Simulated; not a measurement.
Mean bond length (Å) of eight halogen compounds: PBE-D3(BJ) beside PBE0-D3(BJ), computed with an electronic-structure code for isolated molecules in the bases named; differences from unrounded values. The eight are the first of their class met in an unordered collection, after screening for sound electronic states; none was chosen by its value. Each level has its own optimised geometry.

```tsv
molecule	basis	PBE0-D3(BJ)
C4H9Cl, SMILES CCCCCl	def2-SVP	1.251
2-fluoro-2-methylpropane (C4H9F), SMILES FC(C)(C)C	def2-SVP	1.219
1-chlorocyclobutene (C₄H₅Cl), SMILES ClC1=CCC1	def2-SVP	1.312
C6H3Cl, SMILES C#C/C=C(/Cl)C#C	def2-SVP	1.288
C4H6F2, SMILES FC(F)/C=C/C	def2-SVP	1.239
C5H4F2, SMILES C#CC(F)(F)C=C	def2-SVP	1.258
SeBr₂, SMILES Br[Se]Br	def2-SVP	2.316
C4H5F, SMILES F[C@H]1C=CC1	def2-SVP	1.277
```

Problem. Estimate the PBE-D3(BJ) values and say how PBE-D3(BJ) differs from PBE0-D3(BJ) over the set. (The exact figures need the calculation; the answer reports its results.)

Solution. 
```tsv
molecule	PBE-D3(BJ)	difference
C4H9Cl, SMILES CCCCCl	1.261	0.009
2-fluoro-2-methylpropane (C4H9F), SMILES FC(C)(C)C	1.229	0.009
1-chlorocyclobutene (C₄H₅Cl), SMILES ClC1=CCC1	1.322	0.010
C6H3Cl, SMILES C#C/C=C(/Cl)C#C	1.297	0.009
C4H6F2, SMILES FC(F)/C=C/C	1.249	0.010
C5H4F2, SMILES C#CC(F)(F)C=C	1.269	0.011
SeBr₂, SMILES Br[Se]Br	2.344	0.028
C4H5F, SMILES F[C@H]1C=CC1	1.287	0.010
```
PBE-D3(BJ) lies below PBE0-D3(BJ) in 0 and above it in 8 of the eight; the mean signed difference is 0.012 and the largest 0.028 Å.
